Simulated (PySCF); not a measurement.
```xyz
8

Si     2.1370     0.5266     0.7985
Si     0.1127    -0.1157    -0.0253
C     -1.3554     0.2698    -0.9872
C     -1.6623    -0.2817     0.2009
H      2.9068     0.2291    -0.4602
H      2.3739    -0.7296     1.5933
H     -1.9290     0.6389    -1.8270
H     -2.5838    -0.5374     0.7070
```

Charge 0, multiplicity 1.

Problem. Give the Mulliken and meta-Löwdin atomic charges from B3LYP-D3(BJ)/def2-TZVP (PySCF 2.14.0).

Solution. 
| atom | Mulliken (e) | meta-Löwdin (e) |
|---|---|---|
| Si1 | -0.11 | -0.10 |
| Si2 | 0.25 | 0.52 |
| C3 | -0.17 | -0.28 |
| C4 | -0.17 | -0.28 |
| H5 | -0.04 | -0.07 |
| H6 | -0.04 | -0.07 |
| H7 | 0.14 | 0.14 |
| H8 | 0.14 | 0.14 |
